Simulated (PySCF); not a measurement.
Precursor series W Cl-NH2. Gas-phase values, no solvent. One relaxed conformer stands for each flexible species; it need not be the lowest.

Computed with B3LYP-D3(BJ)/def2-TZVP // r2SCAN-D4/def2-SVP in PySCF. B3LYP has the VWN-RPA correlation part, as in Gaussian. 

```csv
species,coordination number,HOMO (eV),LUMO (eV)
0 of 6 Cl replaced by NH2 ([W(Cl)6]),6,___,-5.44
2 of 6 Cl replaced by NH2,6,-8.01,-4.56
3 of 6 Cl replaced by NH2 ([W(Cl)3(NH2)3]),6,-7.75,-3.54
4 of 6 Cl replaced by NH2 ([W(Cl)2(NH2)4]),6,___,___
```

Q: Fill in the missing entries.

A: 
- 0 of 6 Cl replaced by NH2 ([W(Cl)6]), HOMO (eV): -8.92
- 4 of 6 Cl replaced by NH2 ([W(Cl)2(NH2)4]), HOMO (eV): -7.10
- 4 of 6 Cl replaced by NH2 ([W(Cl)2(NH2)4]), LUMO (eV): -2.83
